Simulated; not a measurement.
Values are calculated unless marked as measured or tabulated.
Effect of the nuclear size on the rutherfordium ion Rf7+, [Rn] 5f11. Code: a radial shooting solver on a logarithmic mesh with Libxc functionals. Model: Dirac Kohn-Sham, PBE, spin-unpolarised, spherical densities, finite nucleus; open shells fill j = l - 1/2 first; Fermi nuclear charge, rms radius 5.95 fm. The rms radius is varied about that value; shifts are against it.

rms radius (fm),total energy shift (eV),density at nucleus (e/bohr^3),1s1/2 shift (meV),2s1/2 shift (meV),5p1/2 shift (meV),6s1/2 shift (meV),6p1/2 shift (meV),5f7/2 shift (meV),7s1/2 (empty) shift (meV)
5.0721,-332,1.943e+07,-123000,-23800,-51.7,-104,-9.02,11.0,-26.6
5.3876,-215,1.855e+07,-79500,-15400,-33.5,-66.9,-5.84,7.11,-17.2
5.9532,0,1.719e+07,0.000,0.000,0.000,0.000,0.000,0.000,0.000
6.3878,168,1.629e+07,62300,12000,26.4,52.4,4.61,-5.57,13.5
6.5664,238,1.595e+07,88300,17000,37.4,74.2,6.53,-7.89,19.1

Slopes of the eigenvalues against <r^2> in GHz/fm^2, as finite differences over the two radii next to the reference (eigenvalue slopes, not the field-shift constants of lines): 1s1/2 2910000, 2s1/2 562000, 5p1/2 1230, 6s1/2 2450, 6p1/2 214, 5f7/2 -260, 7s1/2 (empty) 629.

Timing: 5 timed runs behind this needed 0.19 s of wall time each, on one thread (processor not recorded).
